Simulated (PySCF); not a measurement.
## Electric field gradients of Mo(CO)6 (SMILES [O+]#[C-]->[Mo](<-[C-]#[O+])(<-[C-]#[O+])(<-[C-]#[O+])(<-[C-]#[O+])<-[C-]#[O+])

Cartesian coordinates in Å; atom numbers follow the order of the lines, from 1:
```xyz
13

Mo    0.001    0.000    0.001
C    -0.011   -0.001    2.053
O    -0.020   -0.001    3.195
C     0.008    0.007   -2.052
O     0.010    0.012   -3.193
C     2.054    0.007    0.007
O     3.195    0.009    0.008
C    -2.052   -0.012   -0.012
O    -3.193   -0.021   -0.020
C    -0.008    2.053    0.006
O    -0.012    3.194    0.010
C     0.011   -2.053   -0.001
O     0.018   -3.194    0.000
```

Level of theory for the field gradients with picture change: PBE/pcJ-1 (dyall-v2z on Mo), two-component X2C with spin–orbit coupling (screened-nuclear two-electron part), isolated molecule, Gaussian nuclear model, structure from PBE0-D3(BJ)/def2-SVP (PySCF integrals, density fitting).

Quadrupole moments (barn): 17O -0.02558.

Task: Give Vzz, the asymmetry η and eQq/h.

Result: 
```json
{"nucleus": "17O", "atoms": "O3/O5/O7/O9/O11/O13", "Vzz (au)": "-0.280", "η": "0.00", "eQq/h (MHz)": "1.68"}
```

Timing: the PBE/pcJ-1 Mo:dyall-v2z NMR shielding run behind this (13 atoms in its input) took 11 min of wall time on one thread of Intel Xeon Platinum 8259CL, with a peak memory of 2.5 GiB. The host was shared with other jobs, which can slow a run.
